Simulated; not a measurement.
Task: These are the eigenvalues of the occupied orbitals of an atom or ion with whole-number occupations (Ry). Calculated with a radial shooting solver on a logarithmic mesh with Libxc functionals: Dirac Kohn-Sham, PBE, spin-unpolarised, spherical densities, finite nucleus; Fermi nuclear charge, rms radius of each element as measured or else 0.836 A^(1/3) + 0.57 fm.

orbital  eigenvalue
1s1/2     -10208.23
2s1/2     -2359.204
2p1/2     -2304.046
2p3/2     -1931.354
3s1/2     -926.2977
3p1/2     -905.1645
3p3/2     -805.5050

Which element is it, and in what charge state? The configuration may be excited. Open shells, if any, are shared by 2j + 1.

Result: Z = 97, berkelium, charge +79: Bk79+ in [Ar]. The list shows which subshells hold electrons but not how many an open one holds; the 1s level, -5104.1 hartree, gives Z - s = 101.0 by -(Z - s)^2/2, which with screening and relativity narrows Z to a few neighbours, and the depths of the outer levels then fix element, charge and occupations together.

Time and hardware: the calculation behind this needed 0.06 s of wall time on one thread (processor not recorded).
